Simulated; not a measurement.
Reactions of CH7NSSi2, SMILES `N=C([SiH3])S[SiH3]`.

Computed with an electronic-structure code on PBE0-D4/def2-TZVP structures; ΔE is electronic, products minus reactants. CBS: MP2 limit from def2 TZ/QZ plus the TZ coupled-cluster correction, frozen cores. This one scheme is used for every species. Functionals use def2-TZVPP. For Br, Ge, Se outer-core shells are correlated without core-valence functions, which leaves a few kJ/mol of doubt a bond. Scalar relativity is left out up to krypton. One conformer a species, not always the lowest.

```
                                                                                    reaction  MP2/CBS(def2) (kcal/mol)  CCSD/CBS(def2) (kcal/mol)  ωB97M-V (kcal/mol)
                `N=C([SiH3])S[SiH3]` + `O[SiH2][SeH]` → `O[SiH2][Se][SiH3]` + `N=C([SiH3])S`                      -4.9                       -4.6                -4.1
               `N=C([SiH3])S[SiH3]` + `CO[SiH](O)Br` → `CO[SiH](Br)O[SiH3]` + `N=C([SiH3])S`                     -12.6                      -14.3               -12.8
                         `N=C([SiH3])S[SiH3]` + `N[SiH3]` → `N[SiH2][SiH3]` + `N=C([SiH3])S`                      14.9                       12.3                13.0
                                `N=C([SiH3])S[SiH3]` + H₂Se → `N=C([SiH3])[SeH]` + `[SiH3]S`                      -1.1                       -1.5                -0.7
     `N=C([SiH3])S[SiH3]` + `O[SiH2][NH][AlH2]` → `[AlH2][NH][SiH2]O[SiH3]` + `N=C([SiH3])S`                     -12.8                      -14.5               -13.3
                                   `N=C([SiH3])S[SiH3]` + `BS` → `BSC(=N)[SiH3]` + `[SiH3]S`                      -1.0                       -1.3                -1.0
`N=C([SiH3])S[SiH3]` + `[F][GeH]1[BH][CH2]1` → `[F][Ge]1([SiH3])[BH][CH2]1` + `N=C([SiH3])S`                       6.8                        5.5                 6.1
          `N=C([SiH3])S[SiH3]` + `[AlH2][S][SiH3]` → `[SiH3][AlH][S][SiH3]` + `N=C([SiH3])S`                      11.9                        9.3                10.3
```

Task: Give the CCSD(T)/CBS values in the same order. (Estimate.)

Result: The calculation gave: -4.4, -13.1, 12.6, -0.9, -13.3, -1.1, 5.6, 9.4 kcal/mol.

Largest T1 diagnostic: 0.015, for `BSC(=N)[SiH3]`.

Wall-clock times of runs on species here (3 to 13 atoms): PBE0-D4/def2-TZVPP single point (19 runs), 0.55 to 7.5 s each on 2 to 4 threads, plus one NVIDIA H100 GPU for one of the runs; wB97M-V/def2-TZVPP single point (19 runs), 1.8 to 19 s each on 2 to 4 threads, plus one NVIDIA H100 GPU for one of the runs; PBE0-D4/def2-TZVP relaxation (18 runs), 3.7 to 94 s each on 2 to 4 threads, plus one NVIDIA H100 GPU for 2 of the runs; PBE0-D4/def2-TZVP vibrational analysis (12 runs), 4.5 s to 2.3 min each on 2 to 4 threads. They ran on various AMD EPYC, Arm Neoverse and Intel Xeon processors (where recorded). Some hosts and some GPUs were shared, so the times are rough. The program was a development build.
